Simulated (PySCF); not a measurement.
All values below come from B3LYP-D3(BJ)/def2-TZVP // TPSS-D3(BJ)/def2-SVP run with PySCF. Gas-phase values, no solvent. One relaxed conformer stands for a flexible species; it need not be the lowest. B3LYP has the VWN-RPA correlation part, as in Gaussian. 

Reference species: [Cu(CO)(CH3)] (neutral, multiplicity 1).

- charge on the central atom (Mulliken): -0.05 e
- HOMO: -6.45 eV

Changed species: [Cu(CO)(OH)] (L = CO, X = OH; the reference has L = CO, X = CH3).

Predict the effect on the charge on the central atom (Mulliken) and HOMO.

the charge on the central atom (Mulliken) rises by 0.37 e, to 0.32 e; the HOMO decreases by 0.52 eV, to -6.97 eV.
